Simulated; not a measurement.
Program: an electronic-structure code. Geometries: PBE0-D4/def2-TZVP. ΔE: electronic, gas phase. CBS: MP2 limit from def2 TZ/QZ plus the TZ coupled-cluster correction, frozen cores. DFT in def2-TZVPP. Each species was taken in one conformer, which may not be the lowest.

Reaction (ligand exchange at the Si–C bond): `C[SiH](Cl)CN` + `S[SiH2]Cl` → `C[SiH](Cl)S[SiH2]Cl` + CH₃NH₂

`C[SiH](Cl)CN`:

```xyz
13

C     1.596   -1.153   -0.712
Si    0.017   -0.173   -0.774
Cl   -1.564   -1.479   -1.096
C    -0.324    0.709    0.843
N    -1.614    1.381    0.811
H     1.756   -1.686   -1.652
H     2.448   -0.488   -0.549
H     1.570   -1.886    0.097
H     0.010    0.777   -1.912
H    -0.189   -0.008    1.671
H     0.469    1.459    0.952
H    -1.818    1.829    1.694
H    -2.358    0.719    0.628
```

`S[SiH2]Cl`:

Z-matrix (Å, degrees):
```
Si
Cl 1 2.054
S 1 2.120 2 112.9
H 1 1.478 2 108.5 3 -116.6
H 1 1.479 2 106.5 3 122.3
H 3 1.344 1 94.3 2 70.4
```

`C[SiH](Cl)S[SiH2]Cl`:

Cartesian coordinates in Å:
```
C 0.017 2.429 -0.006
Si 0.407 0.636 -0.253
Cl 0.066 0.106 -2.213
S -0.868 -0.468 1.060
Si -0.518 -2.460 0.410
Cl 1.476 -2.945 0.440
H -1.027 2.633 -0.249
H 0.653 3.041 -0.651
H 0.198 2.713 1.033
H 1.823 0.311 0.021
H -0.997 -2.675 -0.971
H -1.229 -3.321 1.379
```

CH₃NH₂:

```xyz
7

C     0.224   -0.311    0.420
N    -0.048    0.464   -0.779
H    -0.631   -0.443    1.099
H     1.027    0.167    0.986
H     0.581   -1.303    0.136
H    -0.370    1.393   -0.538
H    -0.783    0.033   -1.324
```

```json
{"level": "r2SCAN-D4", "ΔE (kcal/mol)": "-18.4"}
{"level": "MP2/def2-TZVPP", "ΔE (kcal/mol)": "-19.1"}
{"level": "SCS-MP2/def2-TZVPP", "ΔE (kcal/mol)": "-18.2"}
{"level": "CCSD/def2-TZVPP", "ΔE (kcal/mol)": "-16.8"}
```

What does CCSD(T)/CBS give? (Estimate.)

Computed: -18.3 kcal/mol. The listed levels differ from it by -0.1, -0.8, 0.1, 1.5 kcal/mol.

Largest T1 diagnostic among the species: 0.010.

The D4 term adds −2.3 kcal/mol with B3LYP and −1.3 kcal/mol with PBE0; it sums over pairs of atoms, weighted by their polarisabilities, and B3LYP, whose exchange is more repulsive, gets the larger term.

B3LYP here is the variant with VWN-RPA as its local correlation; programs differ in this.

CCSD(T)/CBS has its own doubt, a few kJ/mol and more with outer-core shells, so smaller differences from it don't rank the levels.

Wall-clock times of runs on species here (6 to 13 atoms): PBE0-D4/def2-TZVPP single point (4 runs), 1.1 to 3.3 s each on 2 to 4 threads, plus one NVIDIA H100 GPU for one of the runs; r2SCAN-D4/def2-TZVPP single point (4 runs), 2.1 to 5 s each on 2 to 4 threads, plus one NVIDIA H100 GPU for one of the runs; CCSD(T)/def2-TZVPP single point (4 runs), 7 s to 3.6 min each on 2 to 4 threads, plus one NVIDIA H100 GPU for one of the runs; PBE0-D4/def2-TZVP relaxation (4 runs), 4.4 to 26 s each on 2 to 4 threads, plus one NVIDIA H100 GPU for one of the runs; PBE0-D4/def2-TZVP vibrational analysis (2 runs), 25 to 44 s each on 2 threads. They ran on AMD EPYC 7R13 or Arm Neoverse V2 (where recorded). Some hosts and some GPUs were shared, and the program was a development build.
